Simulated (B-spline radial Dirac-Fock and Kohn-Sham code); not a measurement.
## Form factor and incoherent scattering function of Md¹⁰⁰⁺

System: Md¹⁰⁰⁺ in the configuration 1s1.

Input of the calculation (task.json; shells as n, l, electrons):

```json
{"items": [{
  "Z": 101,
  "q": 100,
  "cfg": [[1, 0, 1]],
  "A": 258,
  "rrms": 5.8921,
  "do": ["scatter"],
  "s": [0.0, 0.05, 0.1, 0.15, 0.2, 0.25, 0.3, 0.35, 0.4, 0.45, 0.5, 0.6, 0.7, 0.8, 0.9, 1.0, 1.1, 1.2, 1.4, 1.6, 1.8, 2.0, 2.5, 3.0, 3.5, 4.0, 5.0, 6.0],
  "pz": [0, 0.1, 0.2, 0.3, 0.4, 0.5, 0.6, 0.8, 1.0, 1.2, 1.4, 1.6, 1.8, 2.0, 2.5, 3.0, 4.0, 5.0, 7.0, 10.0, 15.0, 20.0, 30.0, 40.0, 60.0, 100.0],
  "hv_scatter": [5000, 8047.8, 10000, 17479.3, 20000, 100000, 200000, 500000]
}]}
```

Run with: `python xray_run.py task.json out`

Level of theory: Dirac-Fock densities; a B-spline atomic structure program. f₀ is the Fourier transform of the spherical electron density, S the Waller-Hartree incoherent function, and s = sin θ/λ. The electron scattering factor follows from the Mott-Bethe formula f_e = 0.023934 Å⁻¹·(Z − f₀)/s².

```
s (Å⁻¹)     f₀      S  f_e (Å)
      0  1.000  0.000        –
   0.05  1.000  0.000  957.360
    0.1  1.000  0.000  239.340
   0.15  1.000  0.000  106.373
    0.2  1.000  0.000   59.835
   0.25  1.000  0.000   38.294
    0.3  1.000  0.000   26.593
   0.35  1.000  0.000   19.538
    0.4  1.000  0.000   14.959
   0.45  1.000  0.001   11.819
    0.5  1.000  0.001    9.574
    0.6  0.999  0.001    6.648
    0.7  0.999  0.001    4.885
    0.8  0.999  0.002    3.740
    0.9  0.999  0.002    2.955
      1  0.999  0.003    2.393
    1.1  0.998  0.003    1.978
    1.2  0.998  0.004    1.662
    1.4  0.997  0.006    1.221
    1.6  0.996  0.007    0.935
    1.8  0.995  0.009    0.739
      2  0.994  0.011    0.598
    2.5  0.991  0.018    0.383
      3  0.987  0.025    0.266
    3.5  0.983  0.034    0.195
      4  0.978  0.044    0.150
      5  0.965  0.068    0.096
      6  0.951  0.096    0.067
```

f₀ starts at the number of electrons, 1. The sum of ⟨r²⟩ over the electrons is 0.0001945 bohr². For an ion f_e diverges as s goes to zero, because of the net charge.
